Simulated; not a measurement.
Reactions of `B[SiH2][SiH](N)F`.

Gas-phase electronic energies from the program, PBE0-D4/def2-TZVP geometries. CCSD(T)/CBS adds triple-zeta CCSD(T) − MP2 to the extrapolated MP2 energy (def2 sets, frozen cores). DFT in def2-TZVPP. B3LYP here is the variant with VWN-RPA as its local correlation; programs differ in this. For Br, Se outer-core shells are correlated without core-valence functions, which leaves a few kJ/mol of doubt a bond. Scalar relativity is left out up to krypton. Each species was taken in one conformer, which may not be the lowest. Close contacts that the SMILES don't draw, and that count in the energies: Cl···B 2.28 Å in `B[SiH2][SiH2]Cl`.

| reaction | CCSD(T)/CBS(def2) (eV) |
| --- | --- |
| `B[SiH2][SiH](N)F` + `N[SiH2]O[SiH3]` → `N[SiH2]O[SiH](N)F` + `B[SiH2][SiH3]` | -0.46 |
| `B[SiH2][SiH](N)F` + `[SiH3][SeH]` → `N[SiH](F)[SeH]` + `B[SiH2][SiH3]` | -0.15 |
| `B[SiH2][SiH](N)F` + `OCO[SiH3]` → `BOCO` + `N[SiH](F)[SiH2][SiH3]` | ? |
| `B[SiH2][SiH](N)F` + `N[SiH2]C[SiH2]Cl` → `N[SiH2]C[SiH](N)F` + `B[SiH2][SiH2]Cl` | -0.11 |
| `B[SiH2][SiH](N)F` + HBr → `B[SiH2]Br` + `N[SiH2]F` | -0.98 |

Q: Fill in the missing values. (An estimate is asked.)

A: Computed: `B[SiH2][SiH](N)F` + `OCO[SiH3]` → `BOCO` + `N[SiH](F)[SiH2][SiH3]`: -0.91 eV.

Largest T1 diagnostic: 0.014, for `B[SiH2][SiH3]`.

Wall times of runs on species here: PBE0-D4/def2-TZVP vibrational analysis (11 runs), 3.5 s to 4.3 min each. They ran on 2 to 4 threads of various AMD EPYC, Arm Neoverse and Intel Xeon processors (where recorded). Some shared hosts; development build.
